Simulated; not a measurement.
System: AlCl, net charge 0, singlet state. 
Structure (B3LYP-D3(BJ)/def2-TZVP minimum search):
```
Al
Cl 1 2.1602
```
Charge 0, spin multiplicity 1.

Wanted: vertical triplet-singlet gap (E(triplet) - E(singlet); each state is the SCF solution reached for its spin), in eV. Frozen core in correlated methods unless marked; unrestricted references for open shells; no spin-orbit coupling. No relativistic terms. CBS marks a two-point X^-3 extrapolation of the correlation energy; Hartree-Fock from the larger set. [CCSD(T)-MP2]/basis is that difference in the basis named.

```csv
level,program,vertical triplet-singlet gap (eV)
HF/aug-cc-pV(T+d)Z,unnamed code,2.12
PBE/def2-TZVPD,unnamed code,2.86
B3LYP/def2-TZVPD,unnamed code,3.04
CAM-B3LYP/def2-TZVPD,unnamed code,3.05
wB97X-V/def2-TZVPD,unnamed code,3.04
B2PLYP/def2-TZVPD,unnamed code,3.01
MP2/aug-cc-pV(D+d)Z,unnamed code,2.76
"MP2/CBS(aug-cc-pV(T+d)Z,aug-cc-pV(Q+d)Z)",unnamed code,2.84
RI-MP2/aug-cc-pV(T+d)Z,unnamed code,2.80
RI-MP2/aug-cc-pV(Q+d)Z,unnamed code,2.82
"RI-MP2/CBS(aug-cc-pV(T+d)Z,aug-cc-pV(Q+d)Z)",unnamed code,2.84
"RI-MP2/CBS(def2-TZVPPD,def2-QZVPPD)",unnamed code,2.85
SCS-MP2/def2-SVPD,unnamed code,2.87
SCS-MP2/def2-TZVPPD,unnamed code,2.96
CCSD/aug-cc-pV(D+d)Z,unnamed code,2.95
CCSD(T)/aug-cc-pV(Q+d)Z,unnamed code,2.97
"RI-MP2/CBS(def2-TZVPPD,def2-QZVPPD)+[CCSD(T)-MP2]/def2-SVPD",unnamed code,3.06
"RI-MP2/CBS(def2-TZVPPD,def2-QZVPPD)+[CCSD(T)-MP2]/def2-TZVPPD",unnamed code,3.02
"RI-MP2/CBS(def2-TZVPPD,def2-QZVPPD)+[CCSD(T)-MP2]/def2-QZVPPD",unnamed code,3.00
"CCSD(T)/CBS(def2-TZVPPD,def2-QZVPPD)",unnamed code,2.99
"CCSD(T)/CBS(aug-cc-pV(T+d)Z,aug-cc-pV(Q+d)Z)",unnamed code,2.98
```
